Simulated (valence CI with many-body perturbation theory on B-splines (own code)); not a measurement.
Pa8+: calculated level list

Level of theory: configuration interaction combined with many-body perturbation theory (CI+MBPT): five valence electrons over a frozen Dirac-Fock core [Xe] 4f14 5d10, radial functions for each j: 7 s, 7 p, 7 d, 7 f, 4 g, 2 h, with the one-electron correlation potential Σ1, the two-electron term Σ2, the three-electron term Σ3, Breit, model QED; selected CI, second order for the rest, scaled by the run's own slope (own B-spline code, finite nucleus).

No measured levels were compared; by estimate levels hold to about 250 cm⁻¹ or 0.2 % of their energy and the worst to 1 %, as in measured heavy ions of charge 2 to 7; those with d or f electrons hold less well. Among the levels kept, up to 1800 cm⁻¹ of a level comes from second order outside the variational space, and about a tenth of that is noise between levels of different J, which matters for small intervals.

Levels 46 to 90 of 225, with energies above the lowest level, (6s^2 6p1/2^2 6p3/2) J=3/2. "Leading %" is the weight of the configuration and term that name the level; weights of strongly mixed levels are sums over their largest components and can fall short. In the jj column 3d3/2^4 stands for four electrons in 3d with j = 3/2.

```
No.  Configuration  Term     J  E (cm⁻¹)  Leading %     Second component                     Leading jj
 46     5f2 6s2 6p   2I°  13/2    280070         34  28 % 5f2 6s2 6p 4I°  5f5/2 5f7/2 6s^2 6p1/2 (48 %)
 47     5f2 6s2 6p   4G°  11/2    280600         52  25 % 5f2 6s2 6p 2H°      5f7/2^2 6s^2 6p1/2 (81 %)
 48     5f 6s2 6p2   2F°   7/2    281340         22  17 % 5f2 6s2 6p 4D°      5f5/2^2 6s^2 6p1/2 (28 %)
 49     5f2 6s2 6p   4G°   9/2    282330         33  17 % 5f2 6s2 6p 4H°  5f5/2 5f7/2 6s^2 6p1/2 (84 %)
 50     5f2 6s2 6p   4D°   7/2    285990         35  14 % 5f2 6s2 6p 2F°      5f7/2^2 6s^2 6p1/2 (57 %)
 51     5f2 6s2 6p   2F°   7/2    286600         34  24 % 5f2 6s2 6p 2G°  5f5/2 5f7/2 6s^2 6p1/2 (50 %)
 52     5f2 6s2 6p   4P°   1/2    286630         45  33 % 5f2 6s2 6p 2S°  5f5/2 5f7/2 6s^2 6p1/2 (96 %)
 53     5f2 6s2 6p   4D°   3/2    287020         35  17 % 5f2 6s2 6p 2P°  5f5/2 5f7/2 6s^2 6p1/2 (56 %)
 54     5f2 6s2 6p   2H°   9/2    288630         40  16 % 5f2 6s2 6p 4G°      5f7/2^2 6s^2 6p1/2 (92 %)
 55     5f2 6s2 6p   4D°   1/2    289200         62  11 % 5f2 6s2 6p 2P°      5f5/2^2 6s^2 6p1/2 (70 %)
 56     5f 6s2 6p2   2F°   5/2    289350         57   8 % 5f2 6s2 6p 2F°      5f5/2 6s^2 6p3/2^2 (68 %)
 57     5f2 6s2 6p   4D°   5/2    292650         19  18 % 5f2 6s2 6p 2F°  5f5/2 5f7/2 6s^2 6p1/2 (56 %)
 58     5f2 6s2 6p   2K°  13/2    292700         54  29 % 5f2 6s2 6p 2I°  5f5/2 5f7/2 6s^2 6p1/2 (49 %)
 59     5f 6s2 6p2   2F°   7/2    292770         65  14 % 5f 6s2 6p2 4F°      5f7/2 6s^2 6p3/2^2 (80 %)
 60     5f2 6s2 6p   2I°  11/2    295480         49  42 % 5f2 6s2 6p 2H°  5f5/2 5f7/2 6s^2 6p1/2 (79 %)
 61     5f2 6s2 6p   2P°   3/2    296380         31  24 % 5f2 6s2 6p 2D°      5f7/2^2 6s^2 6p1/2 (84 %)
 62     5f2 6s2 6p   2F°   5/2    298000         30  27 % 5f2 6s2 6p 4D°      5f7/2^2 6s^2 6p1/2 (86 %)
 63     5f2 6s2 6p   4S°   3/2    298390         33  20 % 5f2 6s2 6p 2P°  5f5/2 5f7/2 6s^2 6p1/2 (78 %)
 64     6s2 6p2 6d    2F   5/2    298760         41   38 % 6s2 6p2 6d 4F  6s^2 6p1/2 6p3/2 6d3/2 (82 %)
 65     6s2 6p2 6d    4F   3/2    300290         30   25 % 6s2 6p2 6d 4D  6s^2 6p1/2 6p3/2 6d3/2 (85 %)
 66     6s2 6p2 6d    4D   1/2    300980         68   13 % 6s2 6p2 6d 2P  6s^2 6p1/2 6p3/2 6d3/2 (87 %)
 67     6s2 6p2 6d    4F   7/2    305580         32   25 % 6s2 6p2 6d 2G  6s^2 6p1/2 6p3/2 6d3/2 (60 %)
 68         6s 6p4    4P   3/2    309080         38   21 % 6s2 6p2 6d 2P  6s^2 6p1/2 6p3/2 6d5/2 (47 %)
 69     6s2 6p2 6d    4D   7/2    313700         44   27 % 6s2 6p2 6d 2F  6s^2 6p1/2 6p3/2 6d5/2 (79 %)
 70         6s 6p4    2D   5/2    315690         18   14 % 6s2 6p2 6d 2D  5f5/2 6s 6p1/2^2 6p3/2 (32 %)
 71      5f 6s 6p3    6F   9/2    315950         27    16 % 5f 6s 6p3 4G  5f5/2 6s 6p1/2^2 6p3/2 (41 %)
 72     6s2 6p2 7s    4P   1/2    316010         42   22 % 6s2 6p2 7s 2S         6s^2 6p1/2^2 7s (83 %)
 73     6s2 6p2 6d    2F   5/2    317350         26    23 % 5f 6s 6p3 6F  5f5/2 6s 6p1/2^2 6p3/2 (39 %)
 74      5f 6s 6p3    6F   7/2    317720         25   14 % 6s2 6p2 6d 4F  5f5/2 6s 6p1/2^2 6p3/2 (56 %)
 75      5f 6s 6p3    6F   3/2    318280         38    23 % 5f 6s 6p3 4D  5f5/2 6s 6p1/2^2 6p3/2 (73 %)
 76     5f2 6s2 6p   2P°   1/2    320000         90   4 % 5f2 6s2 6p 4D°      5f7/2^2 6s^2 6p1/2 (73 %)
 77      5f 6s 6p3    6F   1/2    321090         42    29 % 5f 6s 6p3 4D  5f5/2 6s 6p1/2^2 6p3/2 (71 %)
 78     6s2 6p2 6d    2D   5/2    323880         28   23 % 6s2 6p2 6d 4P  6s^2 6p1/2 6p3/2 6d3/2 (58 %)
 79     6s2 6p2 6d    2G   9/2    323980         39   30 % 6s2 6p2 6d 4F  6s^2 6p1/2 6p3/2 6d5/2 (69 %)
 80      5f 6s 6p3    6F  11/2    324390         45    37 % 5f 6s 6p3 4G  5f7/2 6s 6p1/2^2 6p3/2 (88 %)
 81     6s2 6p2 6d    2D   3/2    326880         27   23 % 6s2 6p2 6d 4P  6s^2 6p1/2 6p3/2 6d3/2 (78 %)
 82     6s2 6p2 6d    4P   1/2    329290         30   29 % 6s2 6p2 6d 2P  6s^2 6p1/2 6p3/2 6d3/2 (72 %)
 83      5f 6s 6p3    4F   7/2    330140         32    14 % 5f 6s 6p3 4D  5f7/2 6s 6p1/2^2 6p3/2 (84 %)
 84      5f 6s 6p3    4G   5/2    331200         17    14 % 5f 6s 6p3 2F  5f7/2 6s 6p1/2^2 6p3/2 (42 %)
 85     6s2 6p2 6d    4D   3/2    336190         23   21 % 6s2 6p2 6d 2D  6s^2 6p1/2 6p3/2 6d5/2 (49 %)
 86     6s2 6p2 6d    2F   7/2    337300         34   17 % 6s2 6p2 6d 2G  6s^2 6p1/2 6p3/2 6d5/2 (62 %)
 87      5f 6s 6p3    4F   9/2    337760         40    26 % 5f 6s 6p3 2G  5f7/2 6s 6p1/2^2 6p3/2 (49 %)
 88     6s2 6p2 6d    2F   5/2    339190         18   15 % 6s2 6p2 6d 4D  6s^2 6p1/2 6p3/2 6d5/2 (37 %)
 89     6s2 6p2 6d    2S   1/2    340060         32   19 % 6s2 6p2 6d 2P  6s^2 6p1/2 6p3/2 6d5/2 (55 %)
 90      5f 6s 6p3    4F   3/2    340770         21    10 % 5f 6s 6p3 2D  5f7/2 6s 6p1/2^2 6p3/2 (35 %)
```

Where two levels of one J and parity lie close, their mixing, g and order are uncertain.

Time and hardware: the run behind this took 20 min of wall time on one thread of Intel Xeon 6975P-C (Granite Rapids). The host was shared, so the time is rough.
